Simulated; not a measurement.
Values are calculated unless marked as measured or tabulated.
Lr2+, configuration [Rn] 5f14 7s0.75 7p0.25 (fractional occupations, a model configuration). Code: a radial shooting solver on a logarithmic mesh with Libxc functionals. Model: scalar-relativistic Kohn-Sham, XLYP, spin-polarised, spherical densities, finite nucleus; open shells are filled with parallel spins first (spin-orbit coupling, left out, can overturn this in heavy ions); Fermi nuclear charge, rms radius 5.95 fm (estimated from 0.836 A^(1/3) + 0.57 fm).

Local quantities along the radius. ELF = 1/(1 + alpha^2) is the electron localisation function; alpha = (tau - tau_W)/tau_unif compares the Pauli kinetic energy density with that of the uniform gas (summed over spins). tau is taken from the large components.

```
   r/bohr * ELF (the largest magnitude, 1, reaches the edge; | marks zero)
0.0009286 |                                                      *
 0.001279 |                                                      *
 0.001761 |                                                      *
 0.002425 |                                                      *
 0.003367 |                                                      *
 0.004637 |                                                     *
 0.006385 |                                                   *
 0.008864 |                                           *
  0.01221 |                         *
  0.01681 |                  *
  0.02315 |                             *
  0.03214 |                                        *
  0.04426 |                                  *
  0.06095 |                   *
   0.0846 |                              *
   0.1165 |                                    *
   0.1604 |                  *
    0.221 |                               *
   0.3067 |                                   *
   0.4224 |               *
   0.5817 |                                 *
   0.8075 |                             *
    1.112 |                         *
    1.531 |                           *
    2.109 |             *
    2.928 |       *
    4.032 |                 *
    5.552 |    *
    7.708 *
```

On this mesh the ELF has minima near r = 0.017, 0.061, 0.16, 0.42, 2.9 bohr, which separate the shells, and maxima near 0.032 (0.74), 0.099 (0.68), 0.26 (0.71), 0.68 (0.63), 1.3 (0.51), 4.0 (0.32).

Time and hardware: the run behind this took 0.43 s of wall time on one thread (processor not recorded).
